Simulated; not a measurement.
Reactions of BH4OSb (`O[BH][SbH2]`).

Calculated with an electronic-structure code (gas phase, PBE0-D4/def2-TZVP geometries, no zero-point term in ΔE). CCSD(T)/CBS adds triple-zeta CCSD(T) − MP2 to the extrapolated MP2 energy (def2 sets, frozen cores). This one scheme is used for every species, atoms too. No spin–orbit coupling; open shells (•) take unrestricted orbitals. Spin–orbit coupling would lower the free atoms: a little for B, O. def2 core potentials past Kr. For Sb, Te outer-core shells are correlated without core-valence functions, so the limit isn't a true one: a few kJ/mol of doubt a bond, and 10 to 20 or more in all where bonds break to atoms. One conformer a species, not always the lowest.

```csv
reaction,HF/CBS(def2) (kJ/mol),CCSD(T)/CBS(def2) (kJ/mol)
`O[BH][SbH2]` + CH₃SH → `CSBO` + `[SbH3]`,-74,-69
`O[BH][SbH2]` + H–F → `OBF` + `[SbH3]`,-183,-144
`O[BH][SbH2]` → B• + 4 H• + O• + Sb•,1522,2177
`O[BH][SbH2]` + `[SiH3]S` → `OBS[SiH3]` + `[SbH3]`,-65,-65
`O[BH][SbH2]` + NH₃ → `N[BH][SbH2]` + H₂O,1,-7
`O[BH][SbH2]` + H₂Te → `OB[TeH]` + `[SbH3]`,-49,-47
`O[BH][SbH2]` + CH₄ → `C[BH][SbH2]` + H₂O,139,130
`O[BH][SbH2]` + CH₃SH → `C[S][SbH2]` + `BO`,-45,-39
`O[BH][SbH2]` + `OCS` → `OBSCO` + `[SbH3]`,-85,-81
`O[BH][SbH2]` + `C=C=N` → `C=C=[N][SbH2]` + `BO`,-17,-2
```

Largest T1 diagnostic: 0.015, for `C=C=[N][SbH2]`.

Wall times of runs on species here (2 to 10 atoms): PBE0-D4/def2-TZVP relaxation (21 runs), 0.76 to 80 s each; PBE0-D4/def2-TZVP vibrational analysis (20 runs), 0.8 s to 2.2 min each. They ran on 2 to 4 threads of various AMD EPYC, Arm Neoverse and Intel Xeon processors (where recorded). Some hosts were shared, so the times are rough. The program was a development build.
